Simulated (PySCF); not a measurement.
H4BFO3Si (SMILES OB(O)O[SiH2]F), singlet, at the geometry of the source list; PBE0/6-31G, IEF-PCM(water) run with PySCF.

This input is right and runs as meant.

Here is a job for PySCF.
```python
from pyscf import gto, scf, dft, solvent

mol = gto.M(
    atom='''
Si   -1.580400   -0.378900   -0.100600
F    -2.280700    0.454100   -1.276200
O    -0.131800    0.270600    0.069700
B     1.227200    0.291700    0.137900
O     1.857400    1.352400    0.679500
O     1.983600   -0.730500   -0.316200
H    -1.540400   -1.755700   -0.571000
H    -2.315800   -0.105000    1.119200
H     1.276800    2.047800    0.986100
H     1.504000   -1.446800   -0.728300
''',
    basis='6-31g',
    charge=0,
    spin=0,
    verbose=3,
)

mf = dft.RKS(mol)
mf.xc = 'pbe0'
mf = mf.PCM()
mf.with_solvent.method = 'IEF-PCM'
mf.with_solvent.eps = 78.3553
mf.kernel()
```

It converges to -641.84114 Eh.

Edit:
```diff
 mf.with_solvent.method = 'IEF-PCM'
-mf.with_solvent.eps = 78.3553
+mf.with_solvent.eps = 'water'
 mf.kernel()
```

Question: What happens when this is run?

Answer: Eps was given the solvent's name. The run stops with an error: `TypeError: unsupported operand type(s) for -: 'str' and 'float'`.

Edit:
```diff
 mf = mf.PCM()
-mf.with_solvent.method = 'IEF-PCM'
+mf.with_solvent.method = 'IEFPCM-SMD'
 mf.with_solvent.eps = 78.3553
```

Question: What happens when this is run?

Answer: The model's name is misspelt. The run stops with an error: `RuntimeError: Unknown implicit solvent model: IEFPCM-SMD`.
